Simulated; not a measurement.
Values are calculated unless marked as measured or tabulated.
Task: Species: Pu72+. Configuration: [Ar] 3d2 4s2 (not the ground configuration). Level of theory: scalar-relativistic Kohn-Sham, r2SCAN, spin-polarised, spherical densities, finite nucleus; open shells are filled with parallel spins first (spin-orbit coupling, left out, can overturn this in heavy ions); meta-GGA in the generalised Kohn-Sham scheme; Fermi nuclear charge, rms radius 5.8948 fm (a radial shooting solver on a logarithmic mesh with Libxc functionals). Some entries of the table are withheld. Estimate them.

orbital,occ.,eigenvalue (hartree),r(max) (bohr),<r> (bohr)
1s up,1,-4712.820,0.007815,0.01322
1s down,1,-4712.819,0.007815,0.01322
2s up,1,-1062.072,0.04660,0.05516
2s down,1,-1061.390,0.04658,0.05513
2p up,3,-913.9625,0.04001,0.05159
2p down,3,-913.3771,0.03999,0.05155
3s up,1,-406.3817,0.1286,0.1366
3s down,1,-405.5536,0.1287,0.1368
3p up,3,-364.0463,0.1305,0.1390
3p down,3,-363.2358,0.1306,0.1392
3d up,2,-333.7040,0.1052,0.1246
3d down,0,-332.6432,0.1053,0.1248
4s up,1,-208.4934,0.2625,(1)
4s down,1,-208.2627,0.2628,(2)
4p up,0,-191.8571,0.2727,0.2707
4p down,0,-191.6361,0.2730,0.2711
5s up,0,-124.8256,0.4458,(3)
5s down,0,-124.8034,0.4467,(4)

Result: 
(1) 4s up <r> (bohr): 0.2620
(2) 4s down <r> (bohr): 0.2623
(3) 5s up <r> (bohr): 0.4243
(4) 5s down <r> (bohr): 0.4253

Timing: the run behind this took 0.15 s on one thread (processor not recorded).
